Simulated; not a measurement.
Ideal-gas functions of BrF2H3Si2, SMILES `F[SiH2][SiH](F)Br` at 400 K and 1 bar, from a frequency run at PBE0-D4/def2-TZVP.

Molar mass 177.1 g/mol, point group C1 (symmetry number 1), electronic degeneracy 1, moments of inertia 200.707, 460.836, 619.226 u Å². Harmonic wavenumbers (cm⁻¹, unscaled): 36, 75, 152, 195, 238, 378, 490, 512, 719, 759, 794, 848, 880, 911, 944, 2226, 2241, 2245.

Use S(trans) = R[1.5 ln M + 2.5 ln T − 1.1517]; rotational temperatures θ = 24.2544 K / I; S(rot) = R[ln(√π/σ · √(T³/θAθBθC)) + 1.5]; for each mode x = 1.438777 ν̃/T, S = R[x/(eˣ − 1) − ln(1 − e⁻ˣ)] and H = RT x/(eˣ − 1); 1 cm⁻¹ = 0.0119627 kJ/mol; R = 8.31446 J/(mol·K).

Question: By hand: the entropy, in J/(mol·K).

Answer: Translation 179.5. Rotation: θ = 0.1208, 0.0526, 0.0392 K, giving 126.4. Vibration, mode by mode: 25.32, 19.23, 13.44, 11.43, 9.86, 6.37, 4.60, 4.32, 2.40, 2.14, 1.94, 1.66, 1.52, 1.39, 1.26, 0.02, 0.02, 0.02, in all 107.0. Electronic 0.0. Sum 412.9 J/(mol·K).

Question: By hand: H − E and G − E in kJ/mol, counted from the electronic energy.

Answer: Zero-point energy ½ × 14643 × 0.0119627 = 87.6; thermal vibration 20.6; translation, rotation and pV give 4 RT = 13.3. H − E = 121.5 kJ/mol, and G − E = 121.5 − 400 × 412.9/1000 = -43.7 kJ/mol.

Vibration gives 26 % of the entropy, 44.5 J/(mol·K) of it from the modes under 150 cm⁻¹: soft modes count most, and the harmonic formula is weakest for them. The sum counts one conformer and one mirror image; others add a mixing term.

Wall-clock times of runs on this molecule (8 atoms): PBE0-D4/def2-TZVP relaxation, 9.5 s; PBE0-D4/def2-TZVP vibrational analysis, 50 s. They ran on 4 threads of AMD EPYC 9R45. The hosts were shared with other jobs. The program was a development build.
